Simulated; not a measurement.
The fermium ion Fm41+, 59 electrons, occupied as [Kr] 4d10 4f13. Calculated with a radial shooting solver on a logarithmic mesh with Libxc functionals: Dirac Kohn-Sham, BLYP, spin-unpolarised, spherical densities, finite nucleus; open shells fill j = l - 1/2 first; Fermi nuclear charge, rms radius 5.89 fm (estimated from 0.836 A^(1/3) + 0.57 fm).

Spin-orbit splittings of the eigenvalues, e(l+1/2) - e(l-1/2), with zeta = 2 splitting/(2l+1) and mean radii in bohr:

| shell | occ. | splitting (eV) | zeta (eV) | <r> j=l-1/2 | <r> j=l+1/2 |
|---|---|---|---|---|---|
| 2p | 6 | 5854 | 3903 | 0.03948 | 0.05085 |
| 3p | 6 | 1386 | 923.7 | 0.1205 | 0.1407 |
| 3d | 10 | 267.2 | 106.9 | 0.1206 | 0.1264 |
| 4p | 6 | 391.7 | 261.2 | 0.2712 | 0.3071 |
| 4d | 10 | 71.57 | 28.63 | 0.2985 | 0.3083 |
| 4f | 13 | 20.81 | 5.946 | 0.2859 | 0.2904 |

The run behind this took 0.11 s of wall time on one thread (processor not recorded).
